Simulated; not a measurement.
Someone proposes this structure and relaxes it. Hf3O, start arrangement: zigzag chain, atoms in the order Hf-Hf-Hf-O.

```xyz
4

Hf    -0.7811     0.0000    -4.0772
Hf     0.7811     0.0000    -1.3591
Hf    -0.7811     0.0000     1.3591
O      0.7811     0.0000     4.0772
```
Charge 0, spin multiplicity 1.

Does this structure survive relaxation with PBE0-D3(BJ)/def2-TZVP with def2 ECPs, restricted, and what comes out?

After 31 energy evaluations the energy has fallen by 300.2 kcal/mol and the atoms rearrange to a network that is three-dimensional, 5 bonds (1 Hf with 2 neighbours, 2 Hf with 3 neighbours, 1 O with 2 neighbours). Against the start: Newly counted as bonds: Hf1–Hf3 (5.44 → 2.78 Å), Hf2–O4 (5.44 → 1.93 Å), Hf3–O4 (3.14 → 1.93 Å). The end point (Cs): minimum.

Final geometry:
```xyz
4

Hf    -1.1459     0.2539    -1.7337
Hf     1.3310     0.1982    -0.4664
Hf    -0.8729    -0.7333     0.8536
O      0.6879     0.2813     1.3466
```

The run left the plane of its flat start without a push: numerical noise or an electronic solution of lower symmetry broke it. Spin–orbit coupling is left out, which matters for heavy atoms. The multiplicity was held at 1; other spin states were not compared, and one may lie lower. Bonds are judged by distance (1.2 times the sum of covalent radii, 1.32 for bridging hydrogen, 1.5 where pieces are held stiffly; atoms across a flat four-ring of two O, N, S or halogen bridges, and doubly bridged s-block atoms, are not joined).
